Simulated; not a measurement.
**Energy profile**

The step: C₂H₆Mg ([CH3][Mg][CH3]) + H₂S → CH₄MgS ([CH3][Mg][SH]) + CH₄; bonds formed: C2–H4; dative contacts that become bonds: Mg1–S5; bonds broken: Mg1–C2, H4–S5 (atoms numbered as in the saddle structure below).

| atom | x (Å) | y (Å) | z (Å) |
| --- | --- | --- | --- |
| Mg1 | -0.2626 | -0.1568 | -0.1938 |
| C2 | 0.6475 | 1.2100 | 1.2328 |
| C3 | -1.5221 | -1.8013 | -0.3837 |
| H4 | 1.0017 | 1.3865 | -0.4570 |
| S5 | 1.0898 | 1.2084 | -1.9434 |
| H6 | -0.2514 | 1.3788 | 1.8439 |
| H7 | 1.1409 | 2.1861 | 1.1841 |
| H8 | 1.3154 | 0.5667 | 1.8206 |
| H9 | -1.8888 | -2.1573 | 0.5843 |
| H10 | -2.3995 | -1.5649 | -0.9951 |
| H11 | -1.0178 | -2.6436 | -0.8684 |
| H12 | 2.1468 | 0.3875 | -1.8240 |

Electronic energies by CCSD(T) at an estimated basis limit (MP2 extrapolated from triple and quadruple zeta, plus CCSD(T) − MP2 in triple zeta), on PBE0-D4/def2-TZVP structures; C2H8MgS, singlet; no counterpoise correction. Computed with an electronic-structure code (basis: def2-TZVPP and def2-QZVPP); correlated methods freeze the cores. The outer core shell of Li, Na, Mg and K is correlated. The def2 sets are not built for correlating such inner shells, so the correlated values are less sure here. Extrapolation: Hartree–Fock as exp(−7.88 √X), correlation as X^−2.97.

Problem. Give the profile in kcal/mol, counted from the separated reactants. (An estimate is asked for; the value comes from the calculation.)

Solution. The calculation gives:
| point | kcal/mol |
| --- | --- |
| separated: C2H6Mg (linked as [CH3][Mg][CH3]; Mg1, C2, C3, H6, H7, H8, H9, H10, H11; singlet) + H2S (H4, S5, H12; singlet) | 0.00 |
| start structure | -7.82 |
| saddle | 2.02 |
| end structure | -40.16 |
| separated: CH4MgS (linked as [CH3][Mg][SH]; Mg1, C3, S5, H9, H10, H11, H12; singlet) + CH4 (C2, H4, H6, H7, H8; singlet) | -37.26 |

No T1 diagnostic of these runs exceeds 0.011.

For scale, one of the runs: CCSD(T)/def2-TZVPP, 248 basis functions, launched by `dft run in.yaml --threads 4 --pin off --events-out ev --progress --plain --max-ram 9574MiB`. The run took 110 s on 4 CPU threads of a Oxide Virtual Turin-like (shared host), with 5.5 GiB of host memory at its peak.
